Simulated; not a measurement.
A nudged elastic band was laid between two geometries of CH2BF2N (7 atoms, charge 0, multiplicity 1).

Theory: RHF/6-31G* in the program.

```
movable images  : 7
climbing image  : yes
spring          : 5.0 eV/Å²
optimiser       : quadratic models (default)
start path      : through a guess of the saddle point
force threshold : 0.05 eV/Å
iteration limit : 60
end points      : relaxed
```

Initial state:

```xyz
7
Properties=species:S:1:pos:R:3
C -0.750 0.250 0.952
N 0.346 0.231 0.368
B 0.811 -0.223 -0.885
F 1.293 -1.437 -1.031
F 0.867 0.580 -1.922
H -1.671 -0.138 0.528
H -0.835 0.669 1.945
```

Final state:

```xyz
7
Properties=species:S:1:pos:R:3
C -1.130 -0.176 1.126
N -0.154 0.443 0.448
B 0.606 -0.040 -0.672
F 0.395 -1.226 -1.173
F 1.527 0.723 -1.201
H -1.252 -1.156 0.657
H 0.070 1.364 0.770
```

(1) What changes between the two ends?

(2) What energy profile does the band end with?

(3) What is the geometry of the highest image?

Answers

(1) Bonds broken: C1–H7. Bonds formed: N2–H7.

(2) It converged. The highest image is number 6 of 0 to 8, 426.1 kJ/mol above the first end and 287.6 kJ/mol above the last; the last end lies 138.5 kJ/mol above the first. Neighbouring images differ by up to 2.5 eV, so the band resolves the path poorly. A vibrational analysis at the climbing image gives 2 clearly imaginary modes (2648i, 69i cm⁻¹): a point of higher order, so a lower path passes nearby. The orbitals stay closed-shell, which can raise the energy where a bond breaks towards radicals; this wasn't checked here.

```csv
image,path coordinate (Å),energy (kJ/mol),C1–H7 (Å),N2–H7 (Å)
0,0.00,0.0,1.08,2.02
1,0.46,2.5,1.08,2.02
2,0.91,5.5,1.08,2.02
3,1.37,6.9,1.08,2.02
4,1.83,21.5,1.07,1.93
5,2.28,185.0,1.08,1.59
6,2.74,426.1,1.26,1.20
7,3.21,227.9,1.66,1.01
8,3.68,138.5,1.98,1.00
```

(3) 
```xyz
7
Properties=species:S:1:pos:R:3
C -0.924 -0.029 1.059
N 0.024 0.519 0.331
B 0.703 -0.043 -0.806
F 0.443 -1.272 -1.186
F 1.583 0.644 -1.479
H -1.268 -1.037 0.823
H -0.500 1.150 1.212
```

The run took 48 s on 1 thread of AMD EPYC 9R45 (Zen 5) (shared host), peak memory 0.15 GiB.
